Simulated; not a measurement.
`C=N[Si](N)(O)F` + HCl → `C=N[Si](O)(F)Cl` + NH₃  (ligand exchange at the Si–N bond)

Program: an electronic-structure code. Geometries: PBE0-D4/def2-TZVP. ΔE: electronic, gas phase. CBS: MP2 limit from def2 TZ/QZ plus the TZ coupled-cluster correction, frozen cores. This one scheme is used for every species. One conformer a species, not always the lowest.

```
          species  HF/def2-TZVPP energy (Eh)
 `C=N[Si](N)(O)F`                 -613.24558
              HCl                 -460.09908
`C=N[Si](O)(F)Cl`                -1017.13529
              NH₃                  -56.22104
```

Work out ΔE.

ΔE = (-1017.13529) + (-56.22104) − (-613.24558) − (-460.09908) = -0.01167 Eh = -0.32 eV. CCSD(T)/CBS gives -0.34 eV.

Largest T1 diagnostic among the species: 0.012.

Wall times of runs on species here: CCSD(T)/def2-TZVPP single point (4 runs), 0.25 s to 4.3 min each. They ran on 2 to 4 threads of AMD EPYC 7R13 or Arm Neoverse V2 (where recorded). Some shared hosts; development build.
